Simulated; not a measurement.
All-electron atom: Lr4+ in [Hg] 5f13 6p5 7p1 (not the ground configuration).

Method: scalar-relativistic Kohn-Sham, BLYP, spin-polarised, spherical densities, point nucleus; open shells are filled with parallel spins first (spin-orbit coupling, left out, can overturn this in heavy ions); computed with a radial shooting solver on a logarithmic mesh with Libxc functionals.

Energy parts (Ry):
part                        energy
total                  -75091.7278
kinetic                 94100.5783
electron-nucleus      -195089.7752
Hartree                 27062.2085
exchange-correlation    -1164.7395

Orbitals (lengths in bohr, moments of r in powers of bohr):
\begin{tabular}{lrrrr}
orbital & occ. & eigenvalue (Ry) & <r^2> & <1/r> \\ \hline
1s up & 1 & -11349.29 & 0.0001855 & 154.8 \\
1s down & 1 & -11349.28 & 0.0001855 & 154.8 \\
2s up & 1 & -2223.676 & 0.002731 & 36.47 \\
2s down & 1 & -2223.673 & 0.002731 & 36.47 \\
2p up & 3 & -1755.251 & 0.002641 & 27.99 \\
2p down & 3 & -1755.246 & 0.002641 & 27.99 \\
3s up & 1 & -583.5691 & 0.01760 & 13.22 \\
3s down & 1 & -583.5536 & 0.01760 & 13.22 \\
3p up & 3 & -456.9763 & 0.02000 & 10.90 \\
3p down & 3 & -456.9596 & 0.02000 & 10.90 \\
3d up & 5 & -367.4379 & 0.01685 & 9.952 \\
3d down & 5 & -367.4239 & 0.01685 & 9.952 \\
4s up & 1 & -160.8000 & 0.07943 & 5.789 \\
4s down & 1 & -160.7870 & 0.07943 & 5.788 \\
4p up & 3 & -119.7449 & 0.09659 & 4.888 \\
4p down & 3 & -119.7333 & 0.09659 & 4.888 \\
4d up & 5 & -85.62186 & 0.1042 & 4.401 \\
4d down & 5 & -85.60908 & 0.1042 & 4.401 \\
4f up & 7 & -51.78714 & 0.09723 & 4.060 \\
4f down & 7 & -51.77004 & 0.09721 & 4.060 \\
5s up & 1 & -40.55592 & 0.3188 & 2.696 \\
5s down & 1 & -40.50967 & 0.3187 & 2.697 \\
5p up & 3 & -27.27895 & 0.4175 & 2.261 \\
5p down & 3 & -27.22448 & 0.4172 & 2.262 \\
5d up & 5 & -15.40651 & 0.5566 & 1.907 \\
5d down & 5 & -15.34352 & 0.5556 & 1.909 \\
5f up & 7 & -4.55959 & 1.055 & 1.391 \\
5f down & 6 & -4.48074 & 1.053 & 1.394 \\
6s up & 1 & -8.85837 & 1.468 & 1.164 \\
6s down & 1 & -8.76385 & 1.469 & 1.165 \\
6p up & 3 & -5.63206 & 2.262 & 0.9099 \\
6p down & 2 & -5.54098 & 2.275 & 0.9075 \\
7p up & 1 & -2.12959 & 10.94 & 0.4030 \\
7p down & 0 & -2.05881 & 10.92 & 0.4059 \\
\end{tabular}

The highest occupied level is 7p up at -28.975 eV. Summed over all electrons, <r^2> = 51.11 bohr^2, which gives a Langevin (diamagnetic) susceptibility term of -40.5 x 10^-6 cm^3/mol. The density falls to 0.001 e/bohr^3 at r = 4.14 bohr.

Cost: the calculation behind this took 0.27 s on one thread (processor not recorded).
